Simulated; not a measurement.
Reactions of `C=C[SiH](Br)C=C`.

Gas-phase electronic energies from the program, PBE0-D4/def2-TZVP geometries. CCSD(T)/CBS is the MP2 limit (def2-TZVPP, def2-QZVPP) plus CCSD(T) − MP2 in def2-TZVPP, frozen cores. This one scheme is used for every species, atoms too. DFT in def2-TZVPP. B3LYP here is the variant with VWN-RPA as its local correlation; programs differ in this. No spin–orbit coupling; open shells (•) take unrestricted orbitals. Spin–orbit coupling would lower the free atoms: a little for C, Si; clearly for Br. Bonds to Br, Ge, Ti are less sure, by a few kJ/mol each and by 10 to 20 or more in all where they break to atoms, as the def2 sets lack core-valence functions. Scalar relativity is left out up to krypton. One conformer a species, not always the lowest.

| reaction | CCSD(T)/CBS(def2) (kJ/mol) |
| --- | --- |
| `C=C[SiH](Br)C=C` + `[NH2][GeH2][F]` → `C=C[NH][GeH2][F]` + `C=C[SiH2]Br` | ? |
| `C=C[SiH](Br)C=C` + H₂ → `C=C[SiH2]Br` + `C=C` | -9 |
| `C=C[SiH](Br)C=C` + HCl → `C=C[SiH](Cl)C=C` + HBr | 1 |
| `C=C[SiH](Br)C=C` + H–F → `C=C[SiH](F)Br` + `C=C` | -130 |
| `C=C[SiH](Br)C=C` + `OCO` → `C=COCO` + `C=C[SiH2]Br` | 70 |
| `C=C[SiH](Br)C=C` + `[OH][Ti]([Cl])([Cl])[Cl]` → `C=C[O][Ti]([Cl])([Cl])[Cl]` + `C=C[SiH2]Br` | ? |
| `C=C[SiH](Br)C=C` + HCl → `C=C[SiH](Cl)Br` + `C=C` | ? |
| `C=C[SiH](Br)C=C` → Br• + 4 C• + 7 H• + Si• | 5143 |
| `C=C[SiH](Br)C=C` → `C=CC=C` + `[SiH]Br` | 213 |
| `C=C[SiH](Br)C=C` + `BN[SiH3]` → `BN([SiH3])C=C` + `C=C[SiH2]Br` | 53 |

(1) Fill in the missing values. (An estimate is asked.)

Largest T1 diagnostic: 0.024, for `[OH][Ti]([Cl])([Cl])[Cl]`.

Results:

(1) The calculation gave: `C=C[SiH](Br)C=C` + `[NH2][GeH2][F]` → `C=C[NH][GeH2][F]` + `C=C[SiH2]Br`: +52.4 kJ/mol; `C=C[SiH](Br)C=C` + `[OH][Ti]([Cl])([Cl])[Cl]` → `C=C[O][Ti]([Cl])([Cl])[Cl]` + `C=C[SiH2]Br`: +54.0 kJ/mol; `C=C[SiH](Br)C=C` + HCl → `C=C[SiH](Cl)Br` + `C=C`: -90.7 kJ/mol.

Wall times of runs on species here (2 to 13 atoms): PBE0-D4/def2-TZVPP single point (20 runs), 0.05 to 6.5 s each on 2 to 4 threads, plus one NVIDIA H100 GPU for 4 of the runs; PBE0-D4/def2-TZVP vibrational analysis (15 runs), 0.15 s to 2.5 min each on 2 to 4 threads, plus one NVIDIA H100 GPU for 3 of the runs. They ran on various AMD EPYC, Arm Neoverse and Intel Xeon processors (where recorded). Some hosts and some GPUs were shared, so the times are rough. The program was a development build.
